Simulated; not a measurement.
Reactions of C$_{2}$H$_{5}$NSi (`[SiH3]C1C=N1`).

Gas-phase electronic energies from the program, PBE0-D4/def2-TZVP geometries. CCSD(T)/CBS adds triple-zeta CCSD(T) − MP2 to the extrapolated MP2 energy (def2 sets, frozen cores). This one scheme is used for every species. Double bonds are as drawn, so ΔE can hold a change between cis and trans. Functionals use def2-TZVPP. For As outer-core shells are correlated without core-valence functions, which leaves a few kJ/mol of doubt a bond. Scalar relativity is left out up to krypton.

```csv
reaction,B2PLYP (eV),HF/CBS(def2) (eV),CCSD(T)/CBS(def2) (eV)
`[SiH3]C1C=N1` → `C1=C[SiH2]N1`,-1.66,-1.70,-1.70
`[SiH3]C1C=N1` → `C[SiH2]C#N`,-2.77,-2.99,-2.70
`[SiH3]C1C=N1` + `O[AsH2]` → `[SiH3]O[AsH2]` + `C1=NC1`,-1.09,-1.30,-1.05
`[SiH3]C1C=N1` + `C/C=C\F` → `C/C([SiH3])=C\F` + `C1=NC1`,-0.13,-0.13,-0.14
`[SiH3]C1C=N1` + H–F → `FC1C=N1` + SiH₄,0.38,0.17,0.53
```

Largest T1 diagnostic: 0.013, for `C1=C[SiH2]N1`.

Wall-clock times of runs on species here: PBE0-D4/def2-TZVP vibrational analysis (9 runs), 1.2 s to 3.4 min each. They ran on 2 threads of various AMD EPYC and Arm Neoverse processors (where recorded). Some shared hosts; development build.
